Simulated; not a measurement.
C4H8Si can be A, `C#C[SiH2]CC`, or B, `C=CC(=C)[SiH3]`.

Isolated molecules relaxed with PBE0-D4/def2-TZVP; ΔE leaves out vibrations. CCSD(T)/CBS adds triple-zeta CCSD(T) − MP2 to the extrapolated MP2 energy (def2 sets, frozen cores). Functionals use def2-TZVPP. B3LYP here is the variant with VWN-RPA as its local correlation; programs differ in this. One conformer a species, not always the lowest.

Question: Which is lower in electronic energy at CCSD(T)/CBS, and by how much? (Estimate.)

Answer: The calculation gave: B, by 1.6 kJ/mol. So small a gap doesn't settle the order.

Question: Give E(B) − E(A) in kJ/mol with MP2/def2-TZVPP, CCSD/def2-TZVPP, B3LYP, HF/def2-TZVPP, ωB97M-V, B3LYP-D4, B2PLYP. (Best estimate.)

Answer: The calculation gave: MP2/def2-TZVPP 9.5, CCSD/def2-TZVPP 0.0, B3LYP -10.8, HF/def2-TZVPP -2.4, ωB97M-V -2.0, B3LYP-D4 -15.7, B2PLYP -2.1. The order is the other way round with MP2/def2-TZVPP.

Largest T1 diagnostic: 0.012.

The D4 term adds −4.9 kJ/mol with B3LYP and −2.4 kJ/mol with PBE0; it sums over pairs of atoms, weighted by their polarisabilities, and B3LYP, whose exchange is more repulsive, gets the larger term. From PBE to PBE0 (25 % exact exchange), in def2-TZVPP and without D4, E(B) − E(A) moves by +3.8 kJ/mol.

Wall times of runs on species here (13 atoms): PBE0-D4/def2-TZVPP single point (2 runs), 2.7 to 3.1 s each; B97M-V/def2-TZVPP single point, 8.5 s; PBE0-D4/def2-TZVP relaxation (2 runs), 20 to 23 s each; CCSD(T)/def2-TZVPP single point (2 runs), 2.7 to 3.2 min each. They ran on 4 threads of Arm Neoverse V2. The hosts were shared, and the program was a development build.
